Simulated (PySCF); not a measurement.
# RuCp(CO)2(CHO): computed shieldings and shifts

RuCp(CO)2(CHO), C8H6O3Ru, point group C1.

Bonds: Ru1-C2, Ru1-C3, Ru1-C4, Ru1-C5, Ru1-C6, Ru1-C12, Ru1-C14, Ru1-C16, C2-C3, C2-C6, C3-C4, C4-C5, C5-C6, C12-O13, C14-O15, C16-O17. C2 carries H7; C3 carries H8; C4 carries H9; C5 carries H10; C6 carries H11; C16 carries H18.

GIAO calculations in PySCF 2.14 on the PBE0-D3(BJ)/def2-SVP structure: isolated species, scalar relativity only through the core potential, equivalent atoms averaged; basis pcSseg-1 (def2-TZVP on Ru).

(1) Give the isotropic shieldings (ppm) with B3LYP, PBE0.

(2) And the chemical shifts, against references computed in the same way?

(3) Which part of the shielding of O17 depends on the functional?

## Answers

(1) 
```tsv
atoms	environment	B3LYP	PBE0
O17	oxygen bonded to C	-477.1	-477.2
O13/O15	oxygen bonded to C	-75.1	-73.4
C16	carbon bonded to O, Ru, H	-70.1	-62.6
C12/C14	carbon bonded to O, Ru	-44.8	-39.5
C2/C3/C4/C5/C6	carbon bonded to 2 C, Ru, H	82.2	88.4
H18	hydrogen on a carbon bonded to O, Ru	18.47	18.37
H7/H8/H9/H10/H11	hydrogen on a carbon bonded to 2 C, Ru	26.36	26.17
HOMO–LUMO gap (eV)	–	4.57	5.00
```

(2) 
```tsv
atoms	nucleus, reference	B3LYP	PBE0
O17	¹⁷O, H2O	811.2	811.7
O13/O15	¹⁷O, H2O	409.1	408.0
C16	¹³C, TMS	249.3	247.0
C12/C14	¹³C, TMS	224.0	223.9
C2/C3/C4/C5/C6	¹³C, TMS	97.0	96.0
H18	¹H, TMS	12.91	12.89
H7/H8/H9/H10/H11	¹H, TMS	5.03	5.10
```

(3) Diamagnetic: B3LYP 400, PBE0 399 ppm; paramagnetic: B3LYP -877, PBE0 -876 ppm.

Ru is described by an effective core potential, so it has no shielding of its own here; spin–orbit effects on the atoms bonded to it, which can be large, are absent, and the values of these neighbours are rough. The averaged C atoms aren't alike in the static structure (σ from 53 to 94 ppm); the average presumes fast exchange among these sites. Unscaled 17O shifts of doubly bonded oxygen tend to come out too high, by tens of ppm or more. Experimental scales use liquid or dissolved standards, which lie at an offset from isolated H2O (liquid H2O: subtract about 36 ppm).

Wall time of the runs with 18 atoms in the input: B3LYP/pcSseg-1 Ru:def2-TZVP NMR shielding, 3.8 min; PBE0/pcSseg-1 Ru:def2-TZVP NMR shielding, 5 min. They ran on one thread of Intel Xeon at 2.5 GHz. Each time covers all that its run computed. The hosts were shared with other jobs.
